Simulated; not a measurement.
Task: These are the eigenvalues of the occupied orbitals of an atom or ion with whole-number occupations (eV). Calculated with a radial shooting solver on a logarithmic mesh with Libxc functionals: Dirac Kohn-Sham, BLYP, spin-unpolarised, spherical densities, point nucleus.

orbital  eigenvalue
1s1/2     -118951.0
2s1/2     -22308.27
2p1/2     -21512.70
2p3/2     -17469.56
3s1/2     -5653.139
3p1/2     -5292.827
3p3/2     -4358.518
3d3/2     -3792.840
3d5/2     -3604.552
4s1/2     -1451.935
4p1/2     -1289.348
4p3/2     -1044.407
4d3/2     -786.9610
4d5/2     -742.1033
4f5/2     -403.5670
4f7/2     -391.7678
5s1/2     -326.6292
5p1/2     -263.0594
5p3/2     -204.2351
5d3/2     -111.4890
5d5/2     -102.7484
6s1/2      -51.9672
6p1/2      -33.4559
6p3/2      -23.7595
5f5/2       -6.8502
5f7/2       -5.8763
7s1/2       -5.4277
7p1/2       -2.3502
7p3/2       -1.5948

Which element is it, and in what charge state? The configuration may be excited. Open shells, if any, are shared by 2j + 1.

Result: Z = 93, neptunium, charge 0: Np in [Rn] 5f4 7s2 7p1. The list shows which subshells hold electrons but not how many an open one holds; the 1s level, -4371.4 hartree, gives Z - s = 93.5 by -(Z - s)^2/2, which with screening and relativity narrows Z to a few neighbours, and the depths of the outer levels then fix element, charge and occupations together.

Cost: the run behind this took 0.2 s on one thread (processor not recorded).
